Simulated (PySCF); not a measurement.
PySCF input (M06-2X/def2-TZVPD):

```python
from pyscf import gto, scf, dft

mol = gto.M(
    atom='''
    Cs   -0.00000000   -0.00000000   -1.29303616
    Br    0.00000000    0.00000000    2.03191397
    ''',
    basis='def2-tzvpd',
    ecp='def2-tzvp',
    charge=-1,
    spin=1,
    symmetry='C2v',
    verbose=4,
)

mf = dft.UKS(mol, xc='m062x').density_fit(auxbasis='def2-universal-jkfit')
mf.grids.level = 4
mf.conv_tol = 1e-9
mf.max_cycle = 100
mf.max_memory = 1500
mf.kernel()
if not mf.converged:
    mf = mf.newton()
    mf.kernel(mf.make_rdm1())
mf.analyze()
```

End of the output:

```
Extra cycle  E= -2594.39277694667  delta_E= -7.19e-11  |g|= 3.49e-06  |ddm|= 2.58e-05
converged SCF energy = -2594.39277694667  <S^2> = 0.75066413  2S+1 = 2.000664
**** SCF Summaries ****
Total Energy =                       -2594.392776946673621
Nuclear Repulsion Energy =              50.133329801190129
One-electron Energy =                -3725.548604369398618
Two-electron Energy =                 1081.022497621534967
Two-electron Coulomb Energy =         1175.692984005449716
DFT Exchange-Correlation Energy =      -94.670486383914636
HOMO-LUMO gap [eV] =                     2.062907123546911
Wave-function symmetry = A1
alpha occupancy for each irrep:     A1   A2   B1   B2
                                    12    1    5    5
beta  occupancy for each irrep:     A1   A2   B1   B2
                                    11    1    5    5
**** MO energy ****
alpha MO #1 (A1 #1), energy= -485.133884698423 occ= 1
alpha MO #2 (A1 #2), energy= -63.1190747650213 occ= 1
alpha MO #3 (A1 #3), energy= -56.9370162250964 occ= 1
alpha MO #4 (B1 #1), energy= -56.9370036201511 occ= 1
alpha MO #5 (B2 #1), energy= -56.9370036201511 occ= 1
alpha MO #6 (A1 #4), energy= -8.78424127450327 occ= 1
alpha MO #7 (A1 #5), energy= -6.6026814779153 occ= 1
alpha MO #8 (B1 #2), energy= -6.60257026202407 occ= 1
alpha MO #9 (B2 #2), energy= -6.60257026202406 occ= 1
alpha MO #10 (A1 #6), energy= -2.63638692350041 occ= 1
alpha MO #11 (B1 #3), energy= -2.63633758706169 occ= 1
alpha MO #12 (B2 #3), energy= -2.63633758706169 occ= 1
alpha MO #13 (A2 #1), energy= -2.63625747620632 occ= 1
alpha MO #14 (A1 #7), energy= -2.63625175306877 occ= 1
alpha MO #15 (A1 #8), energy= -1.0010798317599 occ= 1
alpha MO #16 (A1 #9), energy= -0.605677907500937 occ= 1
alpha MO #17 (B1 #4), energy= -0.455941073576224 occ= 1
alpha MO #18 (B2 #4), energy= -0.455941073576219 occ= 1
alpha MO #19 (A1 #10), energy= -0.4483683254136 occ= 1
alpha MO #20 (A1 #11), energy= -0.145525353462162 occ= 1
alpha MO #21 (B1 #5), energy= -0.140354626183455 occ= 1
alpha MO #22 (B2 #5), energy= -0.140354626183449 occ= 1
alpha MO #23 (A1 #12), energy= 0.00281648422937764 occ= 1
alpha MO #24 (B1 #6), energy= 0.0847748273171032 occ= 0
alpha MO #25 (B2 #6), energy= 0.084774827317105 occ= 0
alpha MO #26 (A1 #13), energy= 0.0967084821926356 occ= 0
alpha MO #27 (A2 #2), energy= 0.118226561907327 occ= 0
alpha MO #28 (A1 #14), energy= 0.118228548826588 occ= 0
alpha MO #29 (A1 #15), energy= 0.120350602505887 occ= 0
alpha MO #30 (A1 #16), energy= 0.124853681821453 occ= 0
alpha MO #31 (B1 #7), energy= 0.125891509658185 occ= 0
alpha MO #32 (B2 #7), energy= 0.125891509658189 occ= 0
alpha MO #33 (B1 #8), energy= 0.167813233514759 occ= 0
alpha MO #34 (B2 #8), energy= 0.167813233514765 occ= 0
alpha MO #35 (A1 #17), energy= 0.169175423958791 occ= 0
alpha MO #36 (A1 #18), energy= 0.170668703963409 occ= 0
alpha MO #37 (A2 #3), energy= 0.186123859603662 occ= 0
alpha MO #38 (A1 #19), energy= 0.186126803965139 occ= 0
alpha MO #39 (B1 #9), energy= 0.19285631379342 occ= 0
alpha MO #40 (B2 #9), energy= 0.192856313793433 occ= 0
alpha MO #41 (B1 #10), energy= 0.205731138144487 occ= 0
alpha MO #42 (B2 #10), energy= 0.205731138144512 occ= 0
alpha MO #43 (A1 #20), energy= 0.251876078394634 occ= 0
alpha MO #44 (A2 #4), energy= 0.318960650899406 occ= 0
alpha MO #45 (A1 #21), energy= 0.318962314520506 occ= 0
alpha MO #46 (A1 #22), energy= 0.330465971159599 occ= 0
alpha MO #47 (A1 #23), energy= 0.353035634667606 occ= 0
alpha MO #48 (B1 #11), energy= 0.362217211181846 occ= 0
alpha MO #49 (B2 #11), energy= 0.362217211181847 occ= 0
alpha MO #50 (A1 #24), energy= 0.489399256294614 occ= 0
alpha MO #51 (A2 #5), energy= 0.496650321985813 occ= 0
alpha MO #52 (A1 #25), energy= 0.496651670703098 occ= 0
alpha MO #53 (B1 #12), energy= 0.499218401463498 occ= 0
alpha MO #54 (B2 #12), energy= 0.499218401463504 occ= 0
alpha MO #55 (B1 #13), energy= 0.575928787270779 occ= 0
alpha MO #56 (B2 #13), energy= 0.575928787270764 occ= 0
alpha MO #57 (A1 #26), energy= 0.581081334991836 occ= 0
alpha MO #58 (B1 #14), energy= 0.607211934867368 occ= 0
alpha MO #59 (B2 #14), energy= 0.607211934867383 occ= 0
alpha MO #60 (A1 #27), energy= 0.607387696563965 occ= 0
alpha MO #61 (A1 #28), energy= 0.689658178308392 occ= 0
alpha MO #62 (A2 #6), energy= 0.689793394591244 occ= 0
alpha MO #63 (B1 #15), energy= 0.709769209169654 occ= 0
alpha MO #64 (B2 #15), energy= 0.70976920916964 occ= 0
alpha MO #65 (A1 #29), energy= 0.718140944261521 occ= 0
alpha MO #66 (A1 #30), energy= 0.84340933699961 occ= 0
alpha MO #67 (A1 #31), energy= 1.1151340390015 occ= 0
alpha MO #68 (A2 #7), energy= 1.75787535060151 occ= 0
alpha MO #69 (A1 #32), energy= 1.75802301201277 occ= 0
alpha MO #70 (B1 #16), energy= 1.77147441455761 occ= 0
alpha MO #71 (B2 #16), energy= 1.77147441455757 occ= 0
alpha MO #72 (A1 #33), energy= 1.79196439096901 occ= 0
alpha MO #73 (A2 #8), energy= 1.79217545300137 occ= 0
alpha MO #74 (A1 #34), energy= 1.79235530023433 occ= 0
alpha MO #75 (B1 #17), energy= 1.79485647144839 occ= 0
alpha MO #76 (B2 #17), energy= 1.79485647144839 occ= 0
alpha MO #77 (B1 #18), energy= 1.79730185667098 occ= 0
alpha MO #78 (B2 #18), energy= 1.79730185667098 occ= 0
alpha MO #79 (A1 #35), energy= 1.82001121186485 occ= 0
alpha MO #80 (B1 #19), energy= 1.93911081851106 occ= 0
alpha MO #81 (B2 #19), energy= 1.93911081851103 occ= 0
alpha MO #82 (A1 #36), energy= 2.0194655578348 occ= 0
alpha MO #83 (A2 #9), energy= 4.42039859921606 occ= 0
alpha MO #84 (A1 #37), energy= 4.42087192758358 occ= 0
alpha MO #85 (B1 #20), energy= 4.43924445532998 occ= 0
alpha MO #86 (B2 #20), energy= 4.43924445532994 occ= 0
alpha MO #87 (A1 #38), energy= 4.46154147186136 occ= 0
alpha MO #88 (A1 #39), energy= 7.70361069270387 occ= 0
alpha MO #89 (A1 #40), energy= 19.9121104154377 occ= 0
beta  MO #1 (A1 #1), energy= -485.133773035684 occ= 1
beta  MO #2 (A1 #2), energy= -63.1190131306523 occ= 1
beta  MO #3 (B1 #1), energy= -56.9369302926992 occ= 1
beta  MO #4 (B2 #1), energy= -56.9369302926992 occ= 1
beta  MO #5 (A1 #3), energy= -56.9369060874351 occ= 1
beta  MO #6 (A1 #4), energy= -8.78408556214158 occ= 1
beta  MO #7 (A1 #5), energy= -6.6024549571804 occ= 1
beta  MO #8 (B1 #2), energy= -6.6024196688324 occ= 1
beta  MO #9 (B2 #2), energy= -6.60241966883241 occ= 1
beta  MO #10 (A1 #6), energy= -2.63625262544713 occ= 1
beta  MO #11 (B1 #3), energy= -2.63621399765634 occ= 1
beta  MO #12 (B2 #3), energy= -2.63621399765634 occ= 1
beta  MO #13 (A2 #1), energy= -2.6361611200462 occ= 1
[...]
```
